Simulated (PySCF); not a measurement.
Geometries of 2 isomers of C3H6CuN (singlet state), from PBE0-D3(BJ)/def2-SVP geometry optimisation, gas phase in PySCF 2.14.0. One conformer each, no zero-point energy, no frequencies.

Question: Which isomer lies lower at this level?
A.
```xyz
11
angstrom
Cu     0.019   -0.001   -1.369
N      0.021   -0.002    0.510
C      0.013   -0.006    1.665
C      0.001   -0.012    3.112
H     -0.555    0.859    3.487
H      1.030    0.026    3.498
H     -0.485   -0.928    3.480
C      0.014   -0.004   -3.280
H     -1.012   -0.017   -3.689
H      0.535   -0.889   -3.689
H      0.517    0.887   -3.695
```
B.
```xyz
11
angstrom
Cu     0.021   -0.008   -1.339
C      0.021   -0.012    0.515
N      0.011   -0.011    1.682
C     -0.001   -0.010    3.087
H     -0.538    0.875    3.458
H      1.029    0.008    3.472
H     -0.506   -0.914    3.459
C      0.015   -0.005   -3.265
H     -1.009   -0.013   -3.679
H      0.536   -0.886   -3.682
H      0.519    0.889   -3.677
```

Answer: A. That is Cu(NCMe)Me (`CC#[N]->[Cu][CH3]`), 14.1 kcal/mol below the other.

| SMILES | atoms numbered as above | E (Eh) | relative (kcal/mol) | relative (kJ/mol) | dipole (D) |
| --- | --- | --- | --- | --- | --- |
| CC#[N]->[Cu][CH3] | – | -1812.38337 | 0.0 | 0.0 | 8.78 |
| C[N+]#[C-]->[Cu][CH3] | – | -1812.36096 | 14.1 | 58.8 | 8.16 |

Cost: of two timed runs behind this (PBE0-D3(BJ)/def2-SVP geometry optimisation; inputs of 11 atoms), the shorter took 46 s of wall time and the longer 47 s, on one thread of Arm Neoverse V2. The hosts were shared with other jobs.
